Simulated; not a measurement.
These are PBE0-D3(BJ)/def2-SVP in values and carry that method's errors. No frequencies were computed at this level.

Input:
```yaml
crystal:
  periodic: [false, false, false]
  atoms:
    - { symbol: B, position_ang: [-2.550261, 0.092844, 0.003191] }
    - { symbol: N, position_ang: [-1.824717, 1.309495, -0.000911] }
    - { symbol: B, position_ang: [-0.435406, 1.606685, -0.003225] }
    - { symbol: N, position_ang: [0.641498, 0.688003, -0.002261] }
    - { symbol: B, position_ang: [2.014378, 1.07567, -0.003905] }
    - { symbol: N, position_ang: [2.797859, -0.1018, -0.002577] }
    - { symbol: B, position_ang: [1.930691, -1.219251, -0.000178] }
    - { symbol: N, position_ang: [0.589795, -0.732759, 0.000176] }
    - { symbol: B, position_ang: [-0.551115, -1.570778, 0.003226] }
    - { symbol: N, position_ang: [-1.91507, -1.173424, 0.00502] }
    - { symbol: H, position_ang: [-3.727943, 0.135716, 0.005138] }
    - { symbol: H, position_ang: [-2.406819, 2.133415, -0.002102] }
    - { symbol: H, position_ang: [-0.123448, 2.73987, -0.006108] }
    - { symbol: H, position_ang: [2.399968, 2.173584, -0.005979] }
    - { symbol: H, position_ang: [3.803059, -0.138763, -0.003246] }
    - { symbol: H, position_ang: [2.235536, -2.342253, 0.00128] }
    - { symbol: H, position_ang: [-0.322326, -2.723634, 0.004574] }
    - { symbol: H, position_ang: [-2.55568, -1.952722, 0.007788] }
basis:
  gaussian: { orbitals: def2-svp }
hamiltonian:
  xc: pbe0
  dispersion: d3bj
relax:
  max_steps: 150
```

Output:

```
Functional definition: PBE0
2072 factors; integrals over basis functions are off by at most 4.4e-4 eV
mean field evaluation 1: about -10937.3566 eV, gradient 7.8e1 eV
mean field evaluation 2: about -10928.1116 eV, gradient 1.0e2 eV
mean field evaluation 4: about -10949.7557 eV, gradient 2.9e0 eV
mean field evaluation 8: about -10949.9360 eV, gradient 5.6e-1 eV
mean field evaluation 16: about -10949.9369 eV, gradient 2.6e-5 eV
mean field -10949.93685224 eV, -402.4027571862 hartree, gradient 2.6e-5 eV, S^2 0.000000; 0 other end points of the search recorded, 0 dependent functions left out
reference -10949.93688837 eV, -402.4027585138 hartree; 34, 34 occupied and 146, 146 virtual orbitals, 2072 factors
relax step   1: F+E_penalty+E_count = -10950.37561908 eV  Δ(F+E_penalty+E_count) = +0.000e0 eV  max|allowed force component| = 9.661e-1 eV/Å  Δτ_max = 0.0000 Å  (28 SCF iters, accepted)
these checks for a lower state are left out or cut short: starts, cluster_reference, orbital_swaps, neighbouring_geometries, increment
2072 factors; integrals over basis functions are off by at most 5.1e-4 eV
mean field -10950.02990377 eV, -402.4061767669 hartree, gradient 2.6e-5 eV, S^2 0.000000; 0 other end points of the search recorded, 0 dependent functions left out
reference -10950.02994007 eV, -402.4061781005 hartree; 34, 34 occupied and 146, 146 virtual orbitals, 2072 factors
relax step   2: F+E_penalty+E_count = -10950.46644267 eV  Δ(F+E_penalty+E_count) = -9.082e-2 eV  max|allowed force component| = 3.289e-1 eV/Å  Δτ_max = 0.0313 Å  (30 SCF iters, accepted)
these checks for a lower state are left out or cut short: starts, cluster_reference, orbital_swaps, neighbouring_geometries, increment
2072 factors; integrals over basis functions are off by at most 5.5e-4 eV
mean field evaluation 32: about -10950.0403 eV, gradient 8.3e-6 eV
mean field -10950.04030051 eV, -402.4065588397 hartree, gradient 8.3e-6 eV, S^2 0.000000; 0 other end points of the search recorded, 0 dependent functions left out
reference -10950.04033686 eV, -402.4065601757 hartree; 34, 34 occupied and 146, 146 virtual orbitals, 2072 factors
relax step   3: F+E_penalty+E_count = -10950.47593829 eV  Δ(F+E_penalty+E_count) = -9.496e-3 eV  max|allowed force component| = 9.292e-2 eV/Å  Δτ_max = 0.0139 Å  (32 SCF iters, accepted)
these checks for a lower state are left out or cut short: starts, cluster_reference, orbital_swaps, neighbouring_geometries, increment
2072 factors; integrals over basis functions are off by at most 5.6e-4 eV
mean field -10950.04041378 eV, -402.4065630024 hartree, gradient 1.4e-5 eV, S^2 0.000000; 0 other end points of the search recorded, 0 dependent functions left out
reference -10950.04045013 eV, -402.4065643383 hartree; 34, 34 occupied and 146, 146 virtual orbitals, 2072 factors
relax step   4: F+E_penalty+E_count = -10950.47610110 eV  Δ(F+E_penalty+E_count) = -1.628e-4 eV  max|allowed force component| = 3.322e-2 eV/Å  Δτ_max = 0.0021 Å  (24 SCF iters, accepted)
these checks for a lower state are left out or cut short: starts, cluster_reference, orbital_swaps, neighbouring_geometries, increment
2072 factors; integrals over basis functions are off by at most 5.5e-4 eV
mean field -10950.04039723 eV, -402.4065623941 hartree, gradient 8.3e-6 eV, S^2 0.000000; 0 other end points of the search recorded, 0 dependent functions left out
reference -10950.04043357 eV, -402.4065637299 hartree; 34, 34 occupied and 146, 146 virtual orbitals, 2072 factors
relax step   5: F+E_penalty+E_count = -10950.47613775 eV  Δ(F+E_penalty+E_count) = -3.665e-5 eV  max|allowed force component| = 5.010e-3 eV/Å  Δτ_max = 0.0013 Å  (24 SCF iters, accepted)
2072 factors; integrals over basis functions are off by at most 5.5e-4 eV
mean field -10950.04039723 eV, -402.4065623941 hartree, gradient 8.3e-6 eV, S^2 0.000000; 1 other end points of the search recorded, 0 dependent functions left out
reference -10950.04043357 eV, -402.4065637299 hartree; 34, 34 occupied and 146, 146 virtual orbitals, 2072 factors
Total energy: -10950.47617410 eV, -402.4225768988 hartree
Atom 0 at    -2.555012     0.093033     0.002803 Å, force     0.000756    -0.000052    -0.000141 eV/Å
Atom 1 at    -1.831825     1.320618    -0.000625 Å, force    -0.001285     0.000933     0.000016 eV/Å
Atom 2 at    -0.439790     1.619336    -0.002727 Å, force    -0.000356    -0.003403     0.000139 eV/Å
Atom 3 at     0.638422     0.683199    -0.002094 Å, force    -0.000057    -0.001629     0.000526 eV/Å
Atom 4 at     2.022403     1.079900    -0.004256 Å, force    -0.001355    -0.004909    -0.001046 eV/Å
Atom 5 at     2.816674    -0.102570    -0.003152 Å, force     0.004323    -0.000225     0.000993 eV/Å
Atom 6 at     1.938508    -1.224140    -0.000023 Å, force    -0.000984     0.005010    -0.000163 eV/Å
Atom 7 at     0.587043    -0.727834     0.000591 Å, force     0.000096     0.001645    -0.000194 eV/Å
Atom 8 at    -0.556397    -1.583072     0.003657 Å, force    -0.000068     0.003427     0.000176 eV/Å
Atom 9 at    -1.923019    -1.183901     0.004657 Å, force    -0.001393    -0.000824    -0.000029 eV/Å
Atom 10 at    -3.765464     0.137112     0.004183 Å, force     0.000445    -0.000025     0.000034 eV/Å
Atom 11 at    -2.418736     2.146254    -0.001627 Å, force    -0.000330    -0.000014     0.000027 eV/Å
Atom 12 at    -0.099155     2.777595    -0.005307 Å, force     0.000346     0.000485    -0.000038 eV/Å
Atom 13 at     2.399373     2.219399    -0.006693 Å, force     0.000113    -0.000261     0.000098 eV/Å
Atom 14 at     3.824672    -0.139291    -0.004038 Å, force    -0.000321     0.000078    -0.000233 eV/Å
Atom 15 at     2.231620    -2.388034     0.001875 Å, force     0.000099     0.000223    -0.000072 eV/Å
Atom 16 at    -0.300900    -2.763039     0.005606 Å, force     0.000311    -0.000518    -0.000026 eV/Å
Atom 17 at    -2.568419    -1.964666     0.007070 Å, force    -0.000341     0.000060    -0.000068 eV/Å
Dipole moment:    -0.052096     0.001894     0.000148 e Å
```

Cost: around 80 core-seconds (rough).
